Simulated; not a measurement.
Problem. Mt, 109 electrons, occupied as [Rn] 5f14 6d7 7s2 (a chosen configuration; the ground configuration is not known). Calculated with a radial shooting solver on a logarithmic mesh with Libxc functionals: scalar-relativistic Kohn-Sham, PBEsol, spin-unpolarised, spherical densities, finite nucleus; Fermi nuclear charge, rms radius 6.02 fm (estimated from 0.836 A^(1/3) + 0.57 fm). Some entries of the table are withheld. Estimate them.

| orbital | occ. | eigenvalue (eV) | <r^2> (bohr^2) |
|---|---|---|---|
| 1s | 2 | -178415.0 | 0.0001549 |
| 2s | 2 | -35832.12 | 0.002260 |
| 2p | 6 | -27450.99 | 0.002286 |
| 3s | 2 | -9524.282 | 0.01465 |
| 3p | 6 | -7278.523 | 0.01721 |
| 3d | 10 | -5831.924 | 0.01464 |
| 4s | 2 | -2671.853 | 0.06559 |
| 4p | 6 | -1944.197 | (1) |
| 4d | 10 | -1393.425 | 0.08816 |
| 4f | 14 | -870.1000 | (2) |
| 5s | 2 | -668.9527 | (3) |
| 5p | 6 | -428.6983 | 0.3404 |
| 5d | 10 | -231.0918 | 0.4427 |
| 6s | 2 | -112.0997 | 1.112 |
| 6p | 6 | -50.6710 | 1.779 |
| 5f | 14 | -49.9728 | 0.7048 |
| 7s | 2 | -8.1338 | 8.185 |
| 6d | 7 | -5.9323 | (4) |

Solution. 
(1) 4p <r^2> (bohr^2): 0.08175
(2) 4f <r^2> (bohr^2): 0.08041
(3) 5s <r^2> (bohr^2): 0.2560
(4) 6d <r^2> (bohr^2): 4.671

Time and hardware: the calculation behind this took 0.2 s of wall time on one thread (processor not recorded).
